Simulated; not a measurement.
Computed order of ionisation of uranium. At each step one electron was removed from each of the four highest sub-shells of the ion before, moves of one valence electron (up to charge 6) and mostly the configuration listed by NIST too were tried, and the lowest configuration was kept. Code: a radial shooting solver on a logarithmic mesh with Libxc functionals. Model: scalar-relativistic Kohn-Sham, PBE, spin-polarised, spherical densities, finite nucleus; Fermi nuclear charge, rms radius of each element as measured or else 0.836 A^(1/3) + 0.57 fm. Open shells are filled with parallel spins first.

U: lowest configuration found [Rn] 5f4 7s2; NIST configuration [Rn] 5f3 6d1 7s2 lies 0.449 eV higher; margin to the next tried (eV) 0.449; IE (eV) 5.712; NIST IE (eV) 6.194; kind exp.
U+: lowest configuration found [Rn] 5f4 7s1; NIST configuration [Rn] 5f3 7s2 lies 0.464 eV higher; margin to the next tried (eV) 0.464; IE (eV) 11.711; NIST IE (eV) 11.6; kind exp.
U2+: lowest configuration found [Rn] 5f4; NIST configuration same; margin to the next tried (eV) 1.104; IE (eV) 20.172; NIST IE (eV) 19.8; kind exp.
U3+: lowest configuration found [Rn] 5f3; NIST configuration same; margin to the next tried (eV) 4.804; IE (eV) 33.334; NIST IE (eV) 37; kind exp.
U4+: lowest configuration found [Rn] 5f2; NIST configuration same; margin to the next tried (eV) 8.431; IE (eV) 47.890; NIST IE (eV) 46; kind theory
U5+: lowest configuration found [Rn] 5f1; NIST configuration same; margin to the next tried (eV) 12.348; IE (eV) 63.589; NIST IE (eV) 62; kind semi-emp.
U6+: lowest configuration found [Rn]; NIST configuration same; margin to the next tried (eV) 14.047; IE (eV) 92.479; NIST IE (eV) 89; kind theory
U7+: lowest configuration found [Hg] 6p5; NIST configuration same; margin to the next tried (eV) 29.358; IE (eV) 105.58; NIST IE (eV) 101; kind theory
U8+: lowest configuration found [Hg] 6p4; NIST configuration same; margin to the next tried (eV) 30.301; IE (eV) 118.85; NIST IE (eV) 116; kind theory
U9+: lowest configuration found [Hg] 6p3; NIST configuration same; margin to the next tried (eV) 31.265; IE (eV) 136.15; NIST IE (eV) 129; kind theory
U10+: lowest configuration found [Hg] 6p2; NIST configuration same; margin to the next tried (eV) 28.416; IE (eV) 150.31; NIST IE (eV) 158; kind theory
U11+: lowest configuration found [Hg] 6p1; NIST configuration same; margin to the next tried (eV) 30.329; IE (eV) 164.55; NIST IE (eV) 173; kind theory
U12+: lowest configuration found [Hg]; NIST configuration same; margin to the next tried (eV) 32.483; IE (eV) 213.76; NIST IE (eV) 210; kind theory
U13+: lowest configuration found [Xe] 4f14 5d10 6s1; NIST configuration same; margin to the next tried (eV) 72.869; IE (eV) 231.90; NIST IE (eV) 227; kind theory

Reference values: NIST Atomic Spectra Database (exp. = measured, semi-emp. = semi-empirical, theory = theoretical value adopted there). Open shells are spherical and high-spin; term and fine-structure splittings are not resolved. Spin-orbit splitting is averaged out at the scalar-relativistic level. Tried without a valid solution: [Rn] 5f5 7s1.

Beside tabulated values, note that scalar-relativistic runs lack spin-orbit coupling.

Cost: 15 timed runs behind this took 0.36 to 0.44 s of wall time each (median 0.38 s), on one thread (processor not recorded).
